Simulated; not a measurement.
Question: These are the eigenvalues of the occupied orbitals of an atom or ion with whole-number occupations (eV). Method: scalar-relativistic Kohn-Sham, BLYP, spin-unpolarised, spherical densities, point nucleus; computed with a radial shooting solver on a logarithmic mesh with Libxc functionals.

orbital  eigenvalue
1s        -104253.0
2s        -19159.04
2p        -16135.11
3s        -4752.011
3p        -3902.996
3d        -3117.770
4s        -1165.354
4p        -887.7170
4d        -591.8951
4f        -272.1372
5s        -242.1683
5p        -159.2680
5d         -68.8640
6s         -34.7397
6p         -16.3263
7s          -3.1361

Which element is it, and in what charge state? The configuration may be excited.

Answer: Z = 88, radium, charge 0: Ra in [Rn] 7s2. The list shows which subshells hold electrons but not how many an open one holds; the 1s level, -3831.2 hartree, gives Z - s = 87.5 by -(Z - s)^2/2, which with screening and relativity narrows Z to a few neighbours, and the depths of the outer levels then fix element, charge and occupations together.

Run time: the run behind this needed 0.16 s of wall time on one thread (processor not recorded).
